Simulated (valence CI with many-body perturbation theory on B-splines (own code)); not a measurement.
**E1 transitions of Rn4+**

Calculated by relativistic CI+MBPT: four valence electrons over a frozen Dirac-Fock core [Xe] 4f14 5d10, a basis of 11 s, 11 p, 10 d, 8 f, 5 g, 2 h functions for each j, with the one-electron correlation potential Σ1 (screened to all orders), the two-electron term Σ2, the three-electron term Σ3, Breit, model QED; selected single and double excitations, second order for the rest, scaled by the run's own slope (own B-spline code, finite nucleus).

No measured spectrum was set against this ion. As an estimate, levels hold to about 250 cm⁻¹ or 0.2 % of their energy and the worst to 1 %, as in measured heavy ions of charge 2 to 7; those with d or f electrons hold less well. Among the levels kept, up to 280 cm⁻¹ of a level comes from second order outside the variational space, and about a tenth of that is noise between levels of different J, which matters for small intervals. The list stops below the first excitations out of the core.

Lines 101 to 150 of 374 in falling wavelength, among levels below 276310 cm⁻¹, chosen from the strongest by gf and those to the six lowest levels. Wavelengths and rates use the calculated energies, so an error of 400 cm⁻¹ moves a line at 351.3 nm by 1.4 % and its rate by three times that or more. Electric multipoles are in the length gauge, E1 and E2 with the static RPA response of the core. Weak lines are less certain than strong ones. Lines between different terms over intervals too small for the method are left out, as are lines whose strength nearly cancels. The highest levels of a list are the least certain.

Levels are named by their leading jj configuration (3d3/2^4 stands for four electrons in 3d with j = 3/2), which in mixed levels can hold well under half, so a name can repeat and another be missing. Letters in brackets count levels of one name in rising energy.

```tsv
λ vac (nm)	Upper	Lower	A (s⁻¹)	S (a.u.) with core polarisation	S without
351.3	(5f5/2 6s^2 6p1/2) J=3	(6s 6p1/2 6p3/2^2) J=2 [a]	2.42e+05	3.63e-02	4.21e-02
349.0	(6s^2 6p1/2 7p1/2) J=1	(6s 6p1/2 6p3/2^2) J=1 [a]	1.52e+07	9.54e-01	9.88e-01
346.6	(5f7/2 6s^2 6p3/2) J=2	(6s^2 6p3/2 6d3/2) J=1	1.76e+06	1.81e-01	2.12e-01
342.9	(5f7/2 6s^2 6p3/2) J=2	(6s^2 6p3/2 6d3/2) J=2	5.24e+05	5.21e-02	6.07e-02
340.0	(5f5/2 6s^2 6p3/2) J=1	(6s^2 6p3/2 6d5/2) J=2	1.08e+06	6.26e-02	7.15e-02
330.9	(5f7/2 6s^2 6p1/2) J=3	(6s^2 6p1/2 6d3/2) J=2	2.26e+04	2.83e-03	3.34e-03
330.5	(6s^2 6p3/2 7s) J=2	(5f5/2 6s^2 6p1/2) J=2	1.48e+03	1.32e-04	1.08e-04
325.9	(6s 6p1/2^2 6d3/2) J=1	(6s 6p3/2^3) J=2	2.70e+03	1.38e-04	8.98e-05
324.6	(6s 6p1/2^2 6d3/2) J=1	(6s^2 6p3/2 7s) J=1 [b]	3.93e+04	1.99e-03	2.09e-03
318.2	(6s 6p3/2^3) J=1	(6s^2 6p1/2 7p1/2) J=1	2.60e+05	1.24e-02	1.31e-02
314.3	(6s^2 6p1/2 7p1/2) J=1	(6s^2 6p1/2 7s) J=0 [b]	3.42e+07	1.57e+00	1.65e+00
312.5	(6s^2 6p3/2 6d5/2) J=3	(5f5/2 6s^2 6p1/2) J=2	3.29e+05	3.47e-02	4.64e-02
312.4	(5f5/2 6s^2 6p3/2) J=4	(6s^2 6p3/2 6d5/2) J=4	9.65e+03	1.31e-03	1.05e-03
309.8	(6s 6p1/2^2 6d3/2) J=2	(6s 6p3/2^3) J=2	1.67e+05	1.23e-02	1.44e-02
308.9	(6s^2 6p1/2 7p3/2) J=1	(6s 6p1/2 6p3/2^2) J=1 [b]	1.03e+06	4.51e-02	4.71e-02
308.7	(6s 6p1/2^2 6d3/2) J=2	(6s^2 6p3/2 7s) J=1 [b]	8.18e+05	5.94e-02	6.25e-02
307.2	(6s^2 6p1/2 7p3/2) J=2	(6s 6p1/2 6p3/2^2) J=1 [b]	1.01e+07	7.22e-01	7.57e-01
302.3	(5f7/2 6s^2 6p1/2) J=3	(6s 6p1/2 6p3/2^2) J=2 [a]	3.04e+07	2.90e+00	3.36e+00
301.6	(5f5/2 6s^2 6p1/2) J=2	(6s^2 6p1/2 6d3/2) J=2	8.58e+06	5.81e-01	6.75e-01
301.3	(6s^2 6p3/2 7s) J=2	(5f7/2 6s^2 6p1/2) J=3	4.53e+04	3.06e-03	4.02e-03
300.5	(6s^2 6p3/2 6d5/2) J=3	(5f7/2 6s^2 6p1/2) J=4	2.84e+04	2.66e-03	2.76e-03
291.5	(6s^2 6p1/2 7p1/2) J=1	(6s^2 6p1/2 7s) J=1	1.39e+08	5.09e+00	5.36e+00
291.3	(6s^2 6p1/2 7p1/2) J=0	(6s 6p1/2 6p3/2^2) J=1 [a]	1.12e+05	1.36e-03	7.96e-04
286.2	(6s^2 6p3/2 6d5/2) J=3	(5f7/2 6s^2 6p1/2) J=3	1.73e+05	1.40e-02	1.16e-02
278.5	(6s^2 6p3/2 7p1/2) J=2	(6s^2 6p3/2 6d5/2) J=3	2.19e+07	1.17e+00	1.18e+00
277.7	(5f5/2 6s^2 6p1/2) J=2	(6s 6p1/2 6p3/2^2) J=2 [a]	1.93e+06	1.02e-01	1.22e-01
275.1	(5f5/2 6s^2 6p3/2) J=3	(6s 6p1/2 6p3/2^2) J=2 [b]	2.44e+07	1.76e+00	2.07e+00
274.5	(5f5/2 6s^2 6p3/2) J=2	(6s 6p1/2 6p3/2^2) J=1 [b]	1.57e+06	8.04e-02	8.65e-02
272.4	(6s^2 6p1/2 7p1/2) J=1	(6s^2 6p1/2 7s) J=0 [a]	5.94e+07	1.78e+00	1.88e+00
271.2	(5f7/2 6s^2 6p3/2) J=2	(6s^2 6p3/2 6d5/2) J=2	1.21e+07	5.94e-01	7.02e-01
269.9	(6s^2 6p3/2 7p1/2) J=1	(6s^2 6p3/2 7s) J=2	2.20e+08	6.39e+00	6.75e+00
268.1	(6s^2 6p1/2 7p1/2) J=1	(6s^2 6p1/2 6d5/2) J=2	3.73e+06	1.06e-01	1.07e-01
265.5	(6s^2 6p3/2 7p1/2) J=2	(6s^2 6p3/2 7s) J=2	1.92e+08	8.89e+00	9.35e+00
264.5	(6s^2 6p3/2 7s) J=2	(5f5/2 6s^2 6p1/2) J=3	4.36e+02	1.99e-05	3.57e-05
257.5	(5f5/2 6s^2 6p3/2) J=1	(6s 6p1/2 6p3/2^2) J=1 [b]	1.03e+06	2.60e-02	3.10e-02
256.0	(6s^2 6p1/2 7p3/2) J=1	(6s 6p1/2 6p3/2^2) J=2 [b]	3.42e+07	8.49e-01	8.45e-01
254.8	(6s^2 6p1/2 7p3/2) J=2	(6s 6p1/2 6p3/2^2) J=2 [b]	1.25e+07	5.11e-01	5.29e-01
253.8	(6s^2 6p1/2 7p1/2) J=1	(6s^2 6p1/2 6d3/2) J=1	8.78e+07	2.13e+00	2.18e+00
252.9	(6s^2 6p3/2 6d5/2) J=3	(5f5/2 6s^2 6p1/2) J=3	1.54e+05	8.59e-03	6.96e-03
252.3	(6s^2 6p3/2 7p1/2) J=1	(6s^2 6p3/2 7s) J=1 [a]	5.04e+07	1.20e+00	1.26e+00
251.8	(6s^2 6p3/2 7s) J=1 [b]	(5f5/2 6s^2 6p1/2) J=2	1.02e+06	2.42e-02	2.60e-02
251.0	(6s 6p3/2^3) J=2	(5f5/2 6s^2 6p1/2) J=2	2.45e+04	9.54e-04	9.82e-04
250.2	(6s^2 6p1/2 7p1/2) J=0	(6s^2 6p1/2 7s) J=1	5.43e+08	4.20e+00	4.41e+00
249.3	(6s 6p1/2^2 6d3/2) J=2	(6s^2 6p3/2 6d5/2) J=3	2.02e+06	7.73e-02	8.19e-02
248.6	(6s^2 6p3/2 7p1/2) J=2	(6s^2 6p3/2 7s) J=1 [a]	1.05e+08	3.98e+00	4.21e+00
248.3	(6s 6p1/2^2 6d3/2) J=1	(6s^2 6p3/2 7s) J=2	9.35e+05	2.12e-02	2.24e-02
239.8	(5f7/2 6s^2 6p3/2) J=3	(6s 6p1/2 6p3/2^2) J=2 [b]	4.78e+04	2.28e-03	2.02e-03
238.9	(6s 6p1/2^2 6d3/2) J=2	(6s^2 6p3/2 7s) J=2	1.38e+04	4.65e-04	4.01e-04
234.2	(6s^2 6p1/2 7p3/2) J=1	(6s 6p1/2 6p3/2^2) J=1 [a]	2.23e+07	4.23e-01	4.32e-01
233.8	(6s 6p3/2^3) J=2	(5f7/2 6s^2 6p1/2) J=3	9.76e+04	3.08e-03	2.46e-03
```

Run time: the calculation behind this took 3.7 min of wall time on one thread of Intel Xeon at 2.3 GHz. The host was shared with other jobs, which can slow a run.
